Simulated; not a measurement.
Results of a calculation; reference values are marked as such.
At III, 83 electrons, occupied as [Hg] 6p2.75 6d0.25 (fractional occupations, a model configuration). Code: a radial shooting solver on a logarithmic mesh with Libxc functionals. Model: Dirac Kohn-Sham, exchange-only PBE, spin-unpolarised, spherical densities, finite nucleus; open shells fill j = l - 1/2 first; Fermi nuclear charge, rms radius 5.5391 fm.

Unscreened Slater integrals over Kohn-Sham orbitals (eV). Large and small components are both included. Empty in this configuration: 7s1/2.

| integral | value |
|---|---|
| F0(6d3/2,6d3/2) | 6.4340 |
| F2(6d3/2,6d3/2) | 3.4555 |
| F0(6d3/2,6p3/2) | 7.5354 |
| F2(6d3/2,6p3/2) | 3.4785 |
| G1(6d3/2,6p3/2) | 3.7097 |
| G3(6d3/2,6p3/2) | 2.3142 |
| F0(6d3/2,6p1/2) | 7.7102 |
| G1(6d3/2,6p1/2) | 2.9524 |
| F0(6d3/2,6s1/2) | 7.8937 |
| G2(6d3/2,6s1/2) | 1.5336 |
| F0(6d3/2,7s1/2) | 5.8314 |
| G2(6d3/2,7s1/2) | 2.4817 |
| F0(6p3/2,6p3/2) | 9.9465 |
| F2(6p3/2,6p3/2) | 5.4247 |
| F0(6p3/2,6p1/2) | 10.472 |
| G2(6p3/2,6p1/2) | 5.5038 |
| F0(6p3/2,6s1/2) | 11.071 |
| G1(6p3/2,6s1/2) | 6.5609 |
| F0(6p3/2,7s1/2) | 6.5077 |
| G1(6p3/2,7s1/2) | 0.92557 |
| F0(6p1/2,6p1/2) | 11.130 |
| F0(6p1/2,6s1/2) | 11.901 |
| G1(6p1/2,6s1/2) | 8.0221 |
| F0(6p1/2,7s1/2) | 6.6226 |
| G1(6p1/2,7s1/2) | 0.62617 |
| F0(6s1/2,6s1/2) | 12.914 |
| F0(6s1/2,7s1/2) | 6.7557 |
| G0(6s1/2,7s1/2) | 0.35092 |
| F0(7s1/2,7s1/2) | 5.4537 |

Timing: the run behind this needed 0.33 s on one thread (processor not recorded).
